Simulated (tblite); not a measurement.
Species: C4H11N2P.
SMILES with atom numbers: `[CH3:1][N:2]1[CH2:3][CH2:4][N:5]([CH3:6])[PH:7]1` (hydrogens: H8, H9, H10 on C1; H11, H12 on C3; H13, H14 on C4; H15, H16, H17 on C6; H18 on P7)

Computed with GFN2-xTB (tblite), gas phase: Langevin dynamics at 200 K from the optimised GFN2-xTB geometry, time step 0.5 fs, friction 0.01 fs⁻¹, 2000 steps.

Start geometry:
```
atom  x, y, z in Å
C1     -2.526    0.228    0.428
N2     -1.307    0.184   -0.354
C3     -0.684   -1.132   -0.416
C4      0.762   -0.887   -0.822
N5      1.136    0.301   -0.074
C6      2.502    0.740   -0.241
P7     -0.143    1.438   -0.189
H8     -2.399   -0.172    1.441
H9     -2.866    1.259    0.495
H10    -3.294   -0.361   -0.080
H11    -1.213   -1.756   -1.144
H12    -0.723   -1.630    0.563
H13     1.412   -1.721   -0.544
H14     0.832   -0.731   -1.910
H15     2.656    1.641    0.349
H16     3.174   -0.041    0.121
H17     2.755    0.958   -1.288
H18    -0.084    1.691   -1.613
```

The statistics below take the 31 frames saved every 25 fs from 250 to 1000 fs; their kinetic temperature (all 3N coordinates) averages 190 K.

**Question.** Give the mean, spread and extremes of the bond lengths.

**Answer.** 
```csv
bond,start (Å),mean (Å),standard deviation (Å),shortest (Å),longest (Å)
C1–N2,1.449,1.455,0.028,1.395,1.517
N2–C3,1.457,1.458,0.027,1.406,1.523
C3–C4,1.522,1.536,0.033,1.473,1.596
C4–N5,1.453,1.460,0.023,1.420,1.503
N5–C6,1.445,1.446,0.026,1.395,1.509
N5–P7,1.715,1.714,0.029,1.661,1.772
N2–P7,1.719,1.719,0.024,1.681,1.771
C1–H8,1.097,1.096,0.023,1.033,1.137
C1–H9,1.088,1.092,0.022,1.049,1.132
C1–H10,1.093,1.097,0.027,1.049,1.160
C3–H11,1.095,1.096,0.016,1.067,1.131
C3–H12,1.099,1.099,0.022,1.057,1.150
C4–H13,1.093,1.094,0.026,1.049,1.151
C4–H14,1.102,1.095,0.032,1.043,1.146
C6–H15,1.089,1.091,0.018,1.051,1.133
C6–H16,1.092,1.098,0.021,1.048,1.142
C6–H17,1.098,1.095,0.021,1.059,1.154
P7–H18,1.448,1.454,0.041,1.378,1.520
```

**Question.** How far does each atom move about its mean position (frames aligned on the start, all atoms weighted alike), and what rms force does it feel?

**Answer.** 
```tsv
atom	rms displacement (Å)	rms force (eV/Å)
C1	0.14	1.68
N2	0.10	1.41
C3	0.13	1.55
C4	0.21	1.97
N5	0.37	1.42
C6	0.18	1.46
P7	0.26	1.08
H8	0.26	0.78
H9	0.35	0.79
H10	0.31	0.87
H11	0.25	0.62
H12	0.32	0.76
H13	0.30	0.90
H14	0.31	1.08
H15	0.24	0.71
H16	0.60	0.76
H17	0.55	0.69
H18	0.44	0.67
```

The displacements run from 0.10 to 0.60 Å, the largest at H16.

**Question.** How widely does the potential energy scatter, against a harmonic estimate?

**Answer.** Mean 0.45 eV above the start, standard deviation 0.080 eV, range 0.29 to 0.61 eV. For 48 classical harmonic modes at 200 K the canonical values are 48kT/2 = 0.41 eV and kT·√(48/2) = 0.084 eV.

The run is classical and short, so these are rough statistics of one trajectory.

The cost below is that of the whole dynamics run. Hardware: one thread, INTEL XEON PLATINUM 8581C at 2.10 GHz (x86_64), no GPU, shared host with 80 logical CPUs at a one-minute load of 12. Cost: 12 s wall, 0.18 GiB resident at most.

Hardware: one thread of Intel Xeon Platinum 8581C. The machine was shared with other jobs.
